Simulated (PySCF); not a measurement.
Compound: CH10NPSi2.
Numbering: `[CH3:1][NH:2][SiH2:3][SiH2:4][PH2:5]` (hydrogens: H6, H7, H8 on C1; H9 on N2; H10, H11 on Si3; H12, H13 on Si4; H14, H15 on P5)

Torsions of this conformer, `[CH3:1][NH:2][SiH2:3][SiH2:4][PH2:5]`: C1–N2–Si3–Si4 -165°, N2–Si3–Si4–P5 -176°, H–P5–Si4–Si3 70°, H–P5–Si4–Si3 164°.

The closed-shell ground state was solved at several levels (PySCF, density fitting, gas phase, non-relativistic). Isolated species at its PBE0-D3(BJ)/def2-SVP geometry (one conformer only).

```csv
level,basis functions,HOMO (eV),LUMO (eV),gap (eV),dipole (D)
mPW1PW91/pcSseg-1,156,-6.81,-0.22,6.59,2.08
PBE0/STO-3G,47,-3.24,5.56,8.80,1.22
B3LYP/pcSseg-1,156,-6.53,-0.39,6.14,1.99
PBE/pcSseg-1,156,-5.42,-1.05,4.37,2.04
OPBE/pcSseg-1,156,-5.42,-0.85,4.57,2.10
PBE0/def2-SVP,132,-6.66,-0.01,6.65,1.98
```

Task: Estimate the row for HF/pcSseg-1, a basis of 156 functions; the other rows only guide the guess.

Result: HOMO -9.92 eV, LUMO 2.91 eV, gap 12.83 eV, dipole 2.14 D.

Task: Over all these levels, which gives the widest orbital gap and which the narrowest?

Result: HF/pcSseg-1 (Hartree–Fock, all exact exchange) has the widest, 12.83 eV, and PBE/pcSseg-1 (GGA) the narrowest, 4.37 eV. The two share the basis. From the narrowest to the widest the HOMO moves by -4.50 eV and the LUMO by +3.96 eV.

Task: In the pcSseg-1 basis, how does the gap go with the fixed share of exact exchange?

Result: PBE (0 %) 4.37 eV; OPBE (0 %) 4.57 eV; B3LYP (20 %) 6.14 eV; mPW1PW91 (25 %) 6.59 eV; HF (100 %) 12.83 eV. Each rise in the share widens the gap here.

Task: How far do the dipole and the HOMO energy spread over the levels?

Result: The dipole runs from 1.22 to 2.14 D (mean 1.94 D) and the HOMO from -9.92 to -3.24 eV.

Wall-clock times with 15 atoms in the input: PBE0/STO-3G NMR shielding, 4.4 s; HF/pcSseg-1 NMR shielding, 8.1 s; PBE0/def2-SVP NMR shielding, 14 s; B3LYP/pcSseg-1 NMR shielding, 16 s; mPW1PW91/pcSseg-1 NMR shielding, 17 s; PBE/pcSseg-1 NMR shielding, 23 s; OPBE/pcSseg-1 NMR shielding, 23 s. They ran on one thread (processor not recorded). Each time covers all that its run computed.
